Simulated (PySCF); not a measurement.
ethylene glycol (C2H6O2), singlet, geometry from GFN2-xTB.

PySCF was given this input:
```python
from pyscf import gto, scf, dft

mol = gto.Mole()
mol.atom = '''
    O     1.38862697   -0.50655432    0.02194566
    C     0.63163470    0.66843375   -0.19835464
    C    -0.80964679    0.23574802   -0.47099206
    O    -1.37630039   -0.40343259    0.64080028
    H     2.30215418   -0.26736004    0.20373679
    H     0.65745438    1.31370296    0.68995200
    H     1.01699273    1.22851647   -1.06037086
    H    -1.42832720    1.11028504   -0.68117583
    H    -0.81625899   -0.43066573   -1.34505395
    H    -0.76255508   -1.09967399    0.90702455
'''
mol.basis = '6-31g**'
mol.verbose = 4
mol.build()

mf = dft.RKS(mol)
mf.xc = 'b3lyp'
mf.kernel()
mf.analyze()
```

Predict the number of basis functions from B3LYP/6-31G** in PySCF.

86

Give the HOMO-LUMO gap at the level B3LYP/6-31G**.

8.81 eV

Estimate the total energy that B3LYP/6-31G** returns for this input.

-230.252380 Ha

Give the HOMO energy at the level B3LYP/6-31G**.

-7.02 eV
